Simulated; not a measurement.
Reaction (cleavage of the Ge–Si bond): `CB1O[SiH]1[GeH3]` + `CO[SiH2]S` → `CO[SiH2][S][GeH3]` + `CB1O[SiH2]1`

Computed with an electronic-structure code on PBE0-D4/def2-TZVP structures; ΔE is electronic, products minus reactants. CCSD(T)/CBS is the MP2 limit (def2-TZVPP, def2-QZVPP) plus CCSD(T) − MP2 in def2-TZVPP, frozen cores. This one scheme is used for every species. Functionals use def2-TZVPP. For Ge outer-core shells are correlated without core-valence functions, which leaves a few kJ/mol of doubt a bond. Scalar relativity is left out up to krypton. One conformer a species, not always the lowest.

| level | ΔE (kJ/mol) |
| --- | --- |
| PBE0-D4 | -28.3 |
| ωB97X-V | -33.9 |
| ωB97M-V | -35.3 |
| PBE0 | -24.9 |
| HF/def2-TZVPP | -41.6 |
| SCS-MP2/def2-TZVPP | -39.8 |
| MP2/def2-QZVPP | -39.9 |
| MP2/CBS(def2) | -39.9 |

Problem. What does CCSD(T)/CBS give? (Best estimate.)

Solution. The calculation gave: -32.8 kJ/mol. The listed levels differ from it by 4.5, -1.1, -2.5, 7.9, -8.8, -7.0, -7.1, -7.1 kJ/mol.

Largest T1 diagnostic among the species: 0.015.

The D4 term adds −6.2 kJ/mol with B3LYP and −3.3 kJ/mol with PBE0; it sums over pairs of atoms, weighted by their polarisabilities, and B3LYP, whose exchange is more repulsive, gets the larger term. From PBE to PBE0 (25 % exact exchange), in def2-TZVPP and without D4, ΔE moves by −5.2 kJ/mol.

B3LYP here is the variant with VWN-RPA as its local correlation; programs differ in this.

CCSD(T)/CBS has its own doubt, a few kJ/mol and more with outer-core shells, so smaller differences from it don't rank the levels.

Wall-clock times of runs on species here (9 to 13 atoms): PBE0-D4/def2-TZVPP single point (4 runs), 2.3 to 4 s each on 2 to 4 threads, plus one NVIDIA H100 GPU for one of the runs; PBE0-D4/def2-TZVP vibrational analysis (2 runs), 42 to 90 s each on 2 threads, plus one NVIDIA H100 GPU for one of the runs. They ran on AMD EPYC 7R13 or Arm Neoverse V2. The hosts and some GPUs were shared, so the times are rough. The program was a development build.
